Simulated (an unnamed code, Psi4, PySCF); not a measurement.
CCl₃, charge -1, singlet, at a GFN2-xTB geometry. Base run: HF/6-311G** (PySCF).

PySCF was given this input:
```python
from pyscf import gto, scf

mol = gto.Mole()
mol.atom = '''
    C    -0.01109338   -0.01005188    0.65819826
    Cl    0.00076126    1.66832402   -0.05198398
    Cl    1.44532711   -0.83228868   -0.06582593
    Cl   -1.44217306   -0.83248762   -0.11449536
'''
mol.basis = '6-311g**'
mol.charge = -1
mol.verbose = 4
mol.build()

mf = scf.RHF(mol)
mf.kernel()
```

The same geometry, method and basis name were run in the unnamed code and Psi4 and PySCF, at each program's defaults and at the settings that a row names. The base is PySCF at its defaults. Differences at the defaults can come from grids, fitting, cores and function types together.

| code and settings | ΔE vs base (µEh) | basis functions | E (Eh) | SCF cycles |
|---|---|---|---|---|
| PySCF, defaults (exact integrals, spherical functions) | 0.0 | 96 | -1416.35970 | 11 |
| Psi4, defaults (density fitting with its default set, spherical functions) | 112 | 96 | -1416.35959 | 8 |
| unnamed code, defaults (factorised integrals, Cartesian functions) | -2446 | 99 | -1416.36215 | - |
| PySCF, density fitting with def2-universal-jkfit | 196 | 96 | -1416.35951 | 11 |
| Psi4, exact integrals, spherical functions | 0.0 | 96 | -1416.35970 | 11 |
| unnamed code, high accuracy, Cartesian functions as the basis file defines them | -2463 | 99 | -1416.36217 | - |
